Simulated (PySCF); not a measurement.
# Dipole moment and polarisability of `[NH3]->[Cu][N]=C=S`

Species: CH₃CuN₂S (singlet state).
Geometry (PBE0-D3(BJ)/def2-SVP, Å), atoms numbered from 1 in this order:
```xyz
8
CH3CuN2S angstrom
Cu    -0.0079    0.0125    0.0510
N      0.0094   -0.0405    1.9816
H      0.8126   -0.5539    2.3496
H     -0.8242   -0.4928    2.3609
H      0.0477    0.8937    2.3940
N     -0.0170    0.0551   -1.7495
C      0.0298    0.0326   -2.9348
S      0.0878    0.0076   -4.5365
```

Level: PBE0/def2-SVPD (PySCF), static field, nuclei fixed, core orbitals frozen in the response. The polarisability tensor in these axes (au):

```
x    54.37  -0.01  -1.62
y    -0.01  54.34   0.15
z    -1.62   0.15 128.11
```

Give the principal values, the mean and the anisotropy Δα = √{½[(α1 − α2)² + (α2 − α3)² + (α1 − α3)²]}.

Principal values 54.33, 54.34 and 128.15 au; mean 78.94 au = 11.70 Å³ = 13.02 × 10⁻⁴⁰ C²·m²/J; Δα = 73.81 au (94 % of the mean).

What is the dipole moment, and where does it point?

(-0.07, -0.17, 12.54) D, 12.54 D in size, pointing from the negative to the positive side. Measured along this direction, the outermost atoms are S8 at the negative end and H5, H4 and H3 at the positive end.

What would n − 1 = 2πNα be for an ideal gas of these molecules at 350 K and 1 atm, electronic part alone?

N = p/kT = 2.0968 × 10¹⁹ cm⁻³, so n − 1 = 2π × N × 11.70 × 10⁻²⁴ cm³ = 1541 × 10⁻⁶ at long wavelengths.

What are the principal values of the traceless quadrupole moment, Θ = ½Σq(3rr − r²1), about the centre of nuclear charge?

-5.31, -5.28, 10.60 D·Å. The values depend on the origin, since the dipole doesn't vanish. The electronic extent ⟨r²⟩ about the same centre is 1359 bohr², a root-mean-square distance of 2.37 Å for the 68 electrons.

Orientational against electronic polarisability at 250 K (dilute gas, rigid molecules)?

In Gaussian units μ²/3kT = 1517.99 Å³ against 11.70 Å³, a ratio of 129.77; the Debye molar polarisation (4π/3)N_A(α + μ²/3kT) is 3858.7 cm³/mol, leaving out the vibrational part.

What depolarisation ratio follows for Rayleigh scattering of linearly polarised light, taking the static tensor?

ρ = 3Δα²/(45ᾱ² + 4Δα²) = 16343.3/(280416 + 21791.1) = 0.0541.

Isolated species at its PBE0-D3(BJ)/def2-SVP geometry, gas phase.

Timing: the TDDFT PBE0/def2-SVPD run behind this (8 atoms in its input) took 35 s of wall time on one thread of Arm Neoverse N1, with a peak memory of 0.62 GiB. The host was shared with other jobs.
